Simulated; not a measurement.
Input (PBE0/def2-QZVPP):
A basis named .json is the Basis Set Exchange file of that set.

Input:
```yaml
crystal:
  periodic: [false, false, false]
  atoms:
    - {symbol: Si, position_ang: [-1.18640443, -0.20778271, 0.29922108]}
    - {symbol: P, position_ang: [1.10210299, 0.18323999, -0.27539270]}
    - {symbol: H, position_ang: [-1.66743176, 0.52361770, -0.97018141]}
    - {symbol: H, position_ang: [-1.23077553, 1.07940623, 1.14709630]}
    - {symbol: H, position_ang: [1.28795047, -0.97616809, -1.08835501]}
    - {symbol: H, position_ang: [1.68837388, -0.46649774, 0.85323543]}
basis:
  gaussian:
    orbitals: def2-QZVPP.json
hamiltonian:
  xc: {name: PBE0}
total_charge: -1
```

End of the output:

```
integrals: 0.16 GiB planned
1011 factors; their error is unknown
mean field: 1.39 GiB planned
mean field evaluation 1: about -17225.1818 eV, gradient 1.2e1 eV
mean field evaluation 2: about -17225.3171 eV, gradient 1.1e1 eV
mean field evaluation 4: about -17225.7781 eV, gradient 5.3e-1 eV
mean field evaluation 8: about -17225.7987 eV, gradient 1.4e-1 eV
mean field -17225.79874209 eV, -633.0364277061 hartree, gradient 8.4e-5 eV, S^2 0.000000; 0 other end points of the search recorded, 0 dependent functions left out
reference -17225.79877320 eV, -633.0364288494 hartree; 17, 17 occupied and 243, 243 virtual orbitals, 1011 factors
Total energy: -17225.79877320 eV, -633.0364288494 hartree
```

It need not be the lowest isomer of its formula. Whether it binds its extra electron was not tested at this geometry.
